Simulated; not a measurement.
CF$_{3}$, charge +1, singlet, geometry from GFN2-xTB (a state made from the parent by changing its charge); the program with SVWN5/3-21G.

The input:
Input:
```yaml
crystal:
  periodic: [false, false, false]
  atoms:
    - {symbol: F, position_ang: [-0.60879721, 1.07665952, 0.03086995]}
    - {symbol: C, position_ang: [-0.00000000, 0.00000000, 0.00000000]}
    - {symbol: F, position_ang: [-0.62832655, -1.06492312, -0.04390022]}
    - {symbol: F, position_ang: [1.23712376, -0.01173641, 0.01303027]}
basis:
  gaussian:
    orbitals: 3-21G.json
    fitting: {mean_field: def2-universal-JKFIT}
hamiltonian:
  xc: {name: SVWN5}
total_charge: 1
```
The basis file holds 3-21G in the JSON format of the Basis Set Exchange.

What does the program print? Leave out banner, timings and long lists.


```
Functional definition: SVWN5
306 factors; integrals over basis functions are off by at most 2.7e-3 eV
mean field evaluation 1: about -9061.6437 eV, gradient 6.1e1 eV
mean field evaluation 2: about -9050.7846 eV, gradient 1.1e2 eV
mean field evaluation 4: about -9066.2815 eV, gradient 1.4e0 eV
mean field evaluation 8: about -9066.2860 eV, gradient 4.7e-3 eV
mean field -9066.28595741 eV, -333.1798635854 hartree, gradient 3.1e-5 eV, S^2 0.000000; 0 other end points of the search recorded, 0 dependent functions left out
reference -9066.28596601 eV, -333.1798639014 hartree; 16, 16 occupied and 20, 20 virtual orbitals, 306 factors
Total energy: -9066.28596601 eV, -333.1798639014 hartree
```
